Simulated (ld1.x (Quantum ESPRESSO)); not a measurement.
Values are calculated unless marked as measured or tabulated.
## Hardness and transferability of assorted potentials

Generated with ld1.x 7.5 (TM, RRKJ, ultrasoft, PAW), atompaw 4.2 or ONCVPSP 4.0.1. The cutoff is in Ry: for ld1.x and atompaw files where the sum of valence levels is converged to 10 mRy in a Bessel basis, for ONCV files where the hardest occupied wave has 1 mHa per electron of residual kinetic energy. The error is the largest all-electron minus pseudo excitation energy over each file’s own four to seven test configurations (ionisations up to +4, promotions, holes and added fractions of an electron), all of which were solved. The labels leave out finer settings (local radius, basis sizes, second energies), which also bear on the numbers. Spin-polarised tests are not counted. The rows are a selection from randomly drawn settings: files with unsolved tests, undetermined cutoffs or missed reference levels are left out.

| element | potential | cutoff (Ry) | largest error (meV) | bound ghosts |
| --- | --- | --- | --- | --- |
| Cl | TM, PBE, non-relativistic, rc 1.30/1.25/1.20 (spd), local s, core correction no, reference 3s2 3p5 | 55 | +72 | none |
| V | PAW, BLYP, scalar-relativistic, rc 1.45/1.60/1.25 (spd), local smoothed, core correction yes, reference 3s2 3p6 3d3 4s2 4p0 | 70 | -21 | none |
| Cd | ultrasoft, BP86, scalar-relativistic, rc 1.65/1.45/1.00/1.55 (spdf), local smoothed, core correction yes, reference 4s2 4p6 4d9 5s0 5p0 | 110 | -102 | none |
| Ta | TM semilocal, PBE, scalar-relativistic, rc 2.15/2.85/2.75 (spd), local d, core correction no, reference 5d3 6s1.75 6p0.25 | 25 | +474 | none |
| Ir | RRKJ, PBE, scalar-relativistic, rc 1.75/3.65/2.25 (spd), local s, core correction no, reference 5d7 6s2 6p0 | 35 | +85 | none |

Fill in the row for Fr: TM semilocal, LDA (PZ), scalar-relativistic, rc 4.20/4.10/4.20/3.60 (spdf), local p, core correction yes, reference 6d0 7s0.75 7p0.25.

cutoff 6 Ry, largest error -2.3 meV, bound ghosts: none.

Fill in the row for W: TM, PBEsol, scalar-relativistic, rc 2.65/2.75/1.60 (spd), local s, core correction yes, reference 5d4 6s2 6p0.

cutoff 30 Ry, largest error -199 meV, bound ghosts: none.

Fill in the row for Mg: TM, PBE, non-relativistic, rc 2.20/2.30 (sp), local smoothed, core correction no, reference 3s1 3p0.

cutoff 6 Ry, largest error +54 meV, bound ghosts: none.

Cost: 8 timed runs behind this needed 0.73 to 8.2 s of wall time each (median 1.9 s), on one thread (processor not recorded).
